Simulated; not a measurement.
Two isomers of C2H3Br3: A = `CC(Br)(Br)Br`, B = `BrCC(Br)Br`.

Isolated molecules relaxed with PBE0-D4/def2-TZVP; ΔE leaves out vibrations. CCSD(T)/CBS is the MP2 limit (def2-TZVPP, def2-QZVPP) plus CCSD(T) − MP2 in def2-TZVPP, frozen cores. Functionals use def2-TZVPP. B3LYP here is the variant with VWN-RPA as its local correlation; programs differ in this. For Br outer-core shells are correlated without core-valence functions, which leaves a few kJ/mol of doubt a bond. Scalar relativity is left out up to krypton. One conformer a species, not always the lowest.

Question: Which is lower in electronic energy at CCSD(T)/CBS, and by how much? (Best estimate.)

Answer: Computed: B, by 16.6 kJ/mol.

Question: Give E(B) − E(A) in kJ/mol with ωB97M-V, B2PLYP, B3LYP-D4, PBE-D4, MP2/def2-TZVPP, B3LYP, HF/def2-TZVPP. (An estimate is asked.)

Answer: The calculation gave: ωB97M-V -18.5, B2PLYP -19.7, B3LYP-D4 -19.3, PBE-D4 -15.4, MP2/def2-TZVPP -13.1, B3LYP -23.0, HF/def2-TZVPP -35.3. None reverses the order clearly.

Question: Does the order hold for the free energy at 298.15 K (harmonic terms from PBE0-D4)? (Estimate.)

Answer: Computed: Yes: G(B) − G(A) = -18.0 kJ/mol, for one conformer each.

Largest T1 diagnostic: 0.008.

From PBE to PBE0 (25 % exact exchange), in def2-TZVPP and without D4, E(B) − E(A) moves by −3.9 kJ/mol. The D4 term adds +3.8 kJ/mol with B3LYP and +1.7 kJ/mol with PBE0; it sums over pairs of atoms, weighted by their polarisabilities, and B3LYP, whose exchange is more repulsive, gets the larger term.

Wall times of runs on species here (8 atoms): PBE-D4/def2-TZVPP single point (2 runs), 4.6 to 9.5 s each on 2 threads; PBE0-D4/def2-TZVPP single point (2 runs), 8.5 to 13 s each on 2 threads; B97M-V/def2-TZVPP single point (2 runs), 17 to 24 s each on 2 threads; PBE0-D4/def2-TZVP vibrational analysis (2 runs), 94 to 96 s each on one NVIDIA H100 GPU, with 2 threads. The processor was AMD EPYC 7R13. The hosts and some GPUs were shared, so the times are rough. The program was a development build.
